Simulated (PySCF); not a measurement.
Ionisation energy of Rn by level of theory

Rn [Rn] (1S) → Rn+ [Xe] 4f14 5d10 6s2 6p5 (2P), as a difference of total energies. Computed with PySCF 2.14 in x2c-TZVPPall, with scalar relativity by spin-free X2C-1e. Correlated levels: valence: [Xe] 4f14 5d10 frozen. The calculations carry no spin-orbit coupling.

```tsv
method	ionisation energy (eV)
UHF	10.773
MP2 (valence)	11.502
SCS-MP2 (valence)	11.444
CCSD (valence)	11.437
CCSD(T) (valence)	11.470
```

A first-order spin-orbit estimate (lowest level to lowest level, LS coupling) adds -1.121 eV.

Errors of the correlated levels include the incompleteness of this basis and the frozen core.

Which method comes closest to the reference value, and which is furthest?

The reference is 10.748 eV (measured; NIST Atomic Spectra Database, ionization energies). Closest: MP2 (valence) (error -0.367 eV); furthest: UHF (error -1.097 eV), both after the spin-orbit estimate.
